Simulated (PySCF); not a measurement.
# W(H2S)(CO)5: computed shieldings and shifts

W(H2S)(CO)5, C5H2O5SW, point group C1.

Bonds: W1-S2 2.616 Å, W1-C5 1.994 Å, W1-C7 2.065 Å, W1-C9 2.060 Å, W1-C11 2.062 Å, W1-C13 2.062 Å, C5-O6 1.150 Å, C7-O8 1.145 Å, C9-O10 1.146 Å, C11-O12 1.145 Å, C13-O14 1.146 Å. S2 carries H3, H4.

GIAO calculations in PySCF on the PBE0-D3(BJ)/def2-SVP structure: isolated species, scalar relativity only through the core potential, equivalent atoms averaged; basis pcSseg-1 (def2-TZVP on W).

Q: Give the isotropic shieldings (ppm) with KT2, PBE0.

A: 
| atoms | environment | KT2 | PBE0 |
| --- | --- | --- | --- |
| S2 | sulfur bonded to W, 2 H | 684 | 689 |
| O6 | oxygen bonded to C | -64.5 | -80.4 |
| O8/O10/O12/O14 | oxygen bonded to C | -58.2 | -76.5 |
| C5 | carbon bonded to O, W | -13.4 | -34.8 |
| C7/C9/C11/C13 | carbon bonded to O, W | -7.1 | -28.6 |
| H3/H4 | hydrogen on a sulfur bonded to W | 28.64 | 28.79 |
| HOMO–LUMO gap (eV) | – | 2.80 | 4.35 |

Q: And the chemical shifts, against references computed in the same way?

A: 
```tsv
atoms	nucleus, reference	KT2	PBE0
S2	³³S, CS2	-166	-193
O6	¹⁷O, H2O	395.2	415.0
O8/O10/O12/O14	¹⁷O, H2O	388.8	411.1
C5	¹³C, TMS	196.6	219.2
C7/C9/C11/C13	¹³C, TMS	190.3	213.0
H3/H4	¹H, TMS	2.54	2.47
```

Q: Which part of the shielding of S2 depends on the functional?

A: Diamagnetic: KT2 1057, PBE0 1055 ppm; paramagnetic: KT2 -372, PBE0 -366 ppm.

W is described by an effective core potential, so it has no shielding of its own here; spin–orbit effects on the atoms bonded to it, which can be large, are absent, and the values of these neighbours are rough. Unscaled 17O shifts of doubly bonded oxygen tend to come out too high, by tens of ppm or more. Experimental scales use liquid or dissolved standards, which lie at an offset from isolated H2O (liquid H2O: subtract about 36 ppm).

Wall time of the runs with 14 atoms in the input: KT2/pcSseg-1 W:def2-TZVP NMR shielding, 2.8 min; PBE0/pcSseg-1 W:def2-TZVP NMR shielding, 3.1 min. They ran on one thread of AMD EPYC. The times give a sense of scale, and aren't a controlled comparison. The hosts were shared, so the times are rough.
